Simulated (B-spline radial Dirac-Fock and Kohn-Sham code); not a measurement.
**Es: input and output of one calculation**

ΔSCF core binding energies without Breit or QED terms, calculated with a radial finite-basis atomic code.

Input (task.json):

```json
{"items": [{"Z": 99, "q": 0, "cfg": [[1, 0, 2], [2, 0, 2], [2, 1, 6], [3, 0, 2], [3, 1, 6], [3, 2, 10], [4, 0, 2], [4, 1, 6], [4, 2, 10], [4, 3, 14], [5, 0, 2], [5, 1, 6], [5, 2, 10], [5, 3, 11], [6, 0, 2], [6, 1, 6], [7, 0, 2]], "A": 252, "rrms": 5.8505, "do": "settings", "holes": ["K", "L3", "M5"],
  "settings": [{"rel": "dirac", "method": "hf", "nuc": "sphere", "radius_factor": 1.0, "rmax": 45.0, "h": 0.3, "order": 8, "points": 10, "c_factor": 1.0, "maxit": 60, "damp": 0.5, "ndamp": 3, "tol": 1e-08}]}]}
```

Command: `python xray2_run.py task.json out`

Ground-state iterations:

```
iter   energy (Ha)        error
   1   -33949.89098819  4.86e+00
   2   -33952.13810245  2.93e-01
   3   -33952.66494282  9.77e-02
   4   -33952.68887049  4.34e-02
   5   -33952.69069818  9.60e-03
   6   -33952.69097499  3.41e-03
   7   -33952.69114969  1.25e-03
   8   -33952.69118631  1.29e-04
   9   -33952.69118747  2.87e-05
  10   -33952.69118754  1.04e-05
  11   -33952.69118755  3.66e-07
```

The ground state converged in 11 iterations, with total energy -33952.69119 Ha, virial ratio 1.78307 and highest orbital energy -5.48 eV. ΔSCF binding energies: K (1s) 139352.2 eV, L3 (2p3/2) 20461.9 eV, M5 (3d5/2) 4382.7 eV.
